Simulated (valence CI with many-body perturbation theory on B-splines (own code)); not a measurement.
No LXXIX: one-electron terms

Method: configuration interaction combined with many-body perturbation theory (CI+MBPT): six valence electrons over a frozen Dirac-Fock core [Ar], a basis of 7 s, 7 p, 8 d, 6 f, 4 g, 1 h functions for each j, with the one-electron correlation potential Σ1, the two-electron term Σ2, the three-electron term Σ3, Breit, model QED; selected CI, second order for the rest, scaled by the run's own slope (own B-spline code, finite nucleus).

The last digits are not significant, and no measured levels were compared; by estimate large intervals hold to a few tenths of a per cent, small ones and those within an open d or f shell to about a per cent. Among the levels kept, up to 410 cm⁻¹ of a level comes from second order outside the variational space, and about a tenth of that is noise between levels of different J, which matters for small intervals. Only levels of the ground parity were solved; by the run's estimate the other parity begins above the list, which can be wrong where configurations are misplaced.

These are the spectroscopic orbitals of the CI (the correlating ones are not listed), shaped by the core and the other valence electrons. h is the expectation value of the core's Dirac-Fock operator, without the valence repulsion; Σ1 is computed up to l = 3 at one energy for each symmetry, that of its lowest orbital but kept below the first core excitation, so for empty shells it is not the orbital's own correlation shift; Breit and QED include the response of the core, and the two lowest orbitals of each symmetry also the frequency dependence of Breit exchange, which makes a step in that column.

```tsv
Orbital	h (hartree)	Σ1 (cm⁻¹)	Breit (cm⁻¹)	QED (cm⁻¹)	⟨r⟩ (bohr)
4s1/2	-274.41	-9832	58558	46006	0.2371
5s1/2	-168.01	-3703	27816	22597	0.3880
6s1/2	-113.3	-1844	15030	12577	0.5777
4p1/2	-268.98	-11911	92610	8569	0.2306
5p1/2	-165.32	-4368	45008	4266	0.3833
6p1/2	-111.79	-2173	24208	2391	0.5749
4p3/2	-244.13	-9642	41817	9519	0.2564
5p3/2	-153.16	-3842	21195	4892	0.4153
6p3/2	-104.95	-1967	14000	2797	0.6135
3d3/2	-435.31	-23866	105668	-5024	0.1116
4d3/2	-237.41	-12159	40429	-1122	0.2383
5d3/2	-149.87	-4817	19969	-441	0.4016
3d5/2	-422.53	-17745	57020	969	0.1168
4d5/2	-232.34	-10709	22156	1021	0.2447
5d5/2	-147.31	-4132	10977	609	0.4094
4f5/2	-226.56	-28854	8072	-1552	0.2147
5f5/2	-144.62	-11213	3610	-737	0.3821
4f7/2	-224.57	-19429	2097	-431	0.2177
5f7/2	-143.57	-7617	1155	-167	0.3856
5g7/2	-141.97		742	-255	0.3421
5g9/2	-141.43		57.8	34.4	0.3441
```

Among the shells of the start configuration 3d6, Σ1 is largest in size for 3d3/2, where it is 0.025 % of h.

Lowest root of each symmetry, sizes in configuration state functions:

```json
{"J": "0", "Parity": "even", "Roots": "2", "Reference": "26", "Variational": "13128", "Second order": "47025", "Change by selected CI (cm⁻¹)": "-44732", "Change by second order (cm⁻¹)": "-6"}
{"J": "1", "Parity": "even", "Roots": "2", "Reference": "60", "Variational": "30265", "Second order": "117412", "Change by selected CI (cm⁻¹)": "-36637", "Change by second order (cm⁻¹)": "-16"}
{"J": "2", "Parity": "even", "Roots": "3", "Reference": "86", "Variational": "29422", "Second order": "156533", "Change by selected CI (cm⁻¹)": "-38652", "Change by second order (cm⁻¹)": "-146"}
{"J": "3", "Parity": "even", "Roots": "3", "Reference": "88", "Variational": "28000", "Second order": "48856", "Change by selected CI (cm⁻¹)": "-34523", "Change by second order (cm⁻¹)": "-305"}
{"J": "4", "Parity": "even", "Roots": "3", "Reference": "77", "Variational": "29206", "Second order": "187893", "Change by selected CI (cm⁻¹)": "-36563", "Change by second order (cm⁻¹)": "-218"}
{"J": "5", "Parity": "even", "Roots": "1", "Reference": "52", "Variational": "27422", "Second order": "40828", "Change by selected CI (cm⁻¹)": "-35211", "Change by second order (cm⁻¹)": "-209"}
{"J": "6", "Parity": "even", "Roots": "1", "Reference": "31", "Variational": "27609", "Second order": "27227", "Change by selected CI (cm⁻¹)": "-34585", "Change by second order (cm⁻¹)": "-82"}
```

The calculation behind this took 2.9 min (wall time) on one thread of Intel Xeon at 2.3 GHz. The host was shared, so the time is rough.
